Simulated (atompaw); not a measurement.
PBEsol PAW (atompaw) dataset for einsteinium, scalar-relativistic all-electron reference.

atompaw 4.2.0.5 input, output lines left out:

```
Es 99
GGA-PBESOL scalarrelativistic loggrid 2001 logderivrange -2 5 176
7 7 6 5 0 0
7 0 1.5
7 1 0.5
6 2 0
5 3 11
0 0 0
c
c
c
c
c
c
v
c
c
c
c
c
v
c
c
c
v
c
v
3
3.00 2.45 2.70 1.65
y
1.7
n
y
0.85
n
y
0.3
n
y
0.95
n
custom polynom2 7 10 vanderbiltortho sinc
4 0 vpsmatchnc
3.00
3.00
3.00
3.00
3.00
3.00
1.05
1.05
```

All-electron outer shells of the reference configuration (PBEsol, scalar-relativistic, ld1.x):

```json
{"shell": "6s", "level (eV)": "-59.25", "outermost node (bohr)": "0.67", "outermost maximum (bohr)": "1.17"}
{"shell": "6p", "level (eV)": "-25.58", "outermost node (bohr)": "0.77", "outermost maximum (bohr)": "1.43"}
{"shell": "5f", "level (eV)": "-5.53", "outermost node (bohr)": "0.38", "outermost maximum (bohr)": "0.84"}
{"shell": "7s", "level (eV)": "-4.64", "outermost node (bohr)": "1.53", "outermost maximum (bohr)": "3.17"}
{"shell": "6d", "level (eV)": "-1.31", "outermost node (bohr)": "0.93", "outermost maximum (bohr)": "2.35"}
{"shell": "7p", "level (eV)": "-1.27", "outermost node (bohr)": "2.01", "outermost maximum (bohr)": "4.92"}
```

What the tests gave:

```
Ghost test                                               : ghost states, extra bound levels that the all-electron valence spectrum of the same l lacks: s at -101.7 eV, p at -27.2 eV (other channels not judged); a true bound ghost makes a file unfit for plane-wave use (spherical-Bessel basis up to 400 Ry, 20 bohr box)
Lowest eigenvalue of the overlap operator                : 0.43 (s channel)
Overlap eigenvalues printed by atompaw (projector basis) : 0.00175, 0.429, 1.41, 27.3, 63.6, 485, 1.85e+04, 2.86e+04
Share of each valence orbital outside the PAW sphere     : 7s 70 %, 7p 95 %, 6d 56 %, 5f 1 %
```

Generation and tests took about 26 s on one core of a shared server CPU.
